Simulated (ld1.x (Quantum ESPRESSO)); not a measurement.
## An all-electron radial function and its pseudo partner (Am (Z = 95))

Columns: radius, all-electron u(r) and pseudo u(r) of the 7s shell (level -14.80 eV) of americium in the configuration [Xe] 4f14 5d10 5f7 6s2 6p6 6d0 7s0 7p0; PBE, scalar-relativistic, ultrasoft scheme, ld1.x (Quantum ESPRESSO) 7.5.

```csv
r (bohr),all-electron,pseudo
0.202,-0.1195,-0.2704
0.405,0.1325,-0.4873
0.607,0.1426,-0.6094
0.810,-0.1386,-0.6235
1.012,-0.3095,-0.5407
1.215,-0.3056,-0.3895
1.418,-0.1864,-0.2051
1.620,-0.0190,-0.0176
1.822,0.1533,0.1560
2.025,0.3077,0.3081
2.228,0.4327,0.4327
2.430,0.5253,0.5253
2.632,0.5883,0.5883
2.835,0.6253,0.6253
3.037,0.6406,0.6406
3.240,0.6383,0.6383
3.442,0.6225,0.6225
3.645,0.5963,0.5963
3.847,0.5629,0.5629
4.050,0.5245,0.5245
4.252,0.4836,0.4836
4.455,0.4416,0.4416
4.658,0.3999,0.3999
4.860,0.3597,0.3597
5.062,0.3215,0.3215
5.265,0.2856,0.2856
```

(1) How many radial nodes do the two functions have?

(2) At about which radius was the pseudo-wave matched?

(3) Is the pseudo-wave norm-conserving?

Results:

(1) The all-electron 7s function has n − l − 1 = 6 (the table is too coarse to show those close to the nucleus); the pseudo-wave has 1, since 1 lower shell of the same l stays in the valence.

(2) 2.15 bohr, where the columns begin to agree (steps of 0.20 bohr).

(3) No, it belongs to an ultrasoft set: the norm inside the radius is not constrained, and the difference is carried by the augmentation charge.

Timing: the run behind this needed 4.3 s of wall time on one thread (processor not recorded).
